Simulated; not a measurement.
The gradient vanishes at this geometry of SbFCl2 (point group C2v).

```xyz
4

Sb    -0.5573     0.0000     0.0000
F      1.3243     0.0000     0.0000
Cl    -0.3835     2.4231     0.0000
Cl    -0.3835    -2.4231     0.0000
```
Charge 0, spin multiplicity 1.

**Question.** Is this stationary point a minimum or a saddle point for PBE0/def2-TZVP with def2 ECPs, restricted as run? Give the evidence from the Hessian.

**Answer.** First-order saddle, 128i cm⁻¹. Harmonic wavenumbers (cm⁻¹): 128i, 107, 245, 308, 317, 654. The lowest imaginary mode moves mainly Cl4, Cl3, Sb1. Stepping along it and relaxing lowers the energy by 1.52 eV: the bonds are kept, in a shape that is pyramidal, angles summing to 290° (that point against this one: Cl–Sb 2.33 against 2.43 Å; sorted bond angles differing by up to 74°), and the point group is then Cs (minimum).
